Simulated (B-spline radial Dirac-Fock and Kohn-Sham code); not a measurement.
Calculated with a radial B-spline solver, using Dirac-Fock ΔSCF + Breit + QED. Electron correlation is not included.

Question: Identify the element and charge state from the binding energies below (tabulated ground configuration; the least bound level is included).

```
level  binding energy (eV)
   1s             134893.6
   2s              32851.9
   2p              29119.5
```

Answer: Am⁸⁶⁺: Z = 95 with 9 electrons, [He] 2s2 2p5. The hydrogen-like estimate √(E/Ry) = 99.6 for the K level lies 4.6 above Z (screening lowers it, relativity raises it); the outermost level, at 29119.5 eV, points to the charge.

Question: An atom or ion in its tabulated ground configuration has these computed binding energies (the last is its least bound level). Which is it?

```csv
level,binding energy (eV)
K,78636.6
M4,2444.2
M5,2363.8
N1,968.6
N5,553.5
O1,321.8
"O2,3",268.1
```

Answer: Pt¹²⁺: Z = 78 with 66 electrons, [Kr] 4d10 4f14 5s2 5p4. The hydrogen-like estimate √(E/Ry) = 76.0 for the K level lies 2.0 below Z (screening lowers it, relativity raises it); the outermost level, at 268.1 eV, points to the charge.

Question: An atom or ion in its tabulated ground configuration has these computed binding energies (the last is its least bound level). Which is it?

```
level  binding energy (eV)
   L2              17612.4
   M1               4760.7
   M2               4435.7
   M4               3292.7
   M5               3164.6
   N1               1371.1
 O4,5                289.5
```

Answer: Rn¹⁴⁺: Z = 86 with 72 electrons, [Xe] 4f14 5d4.
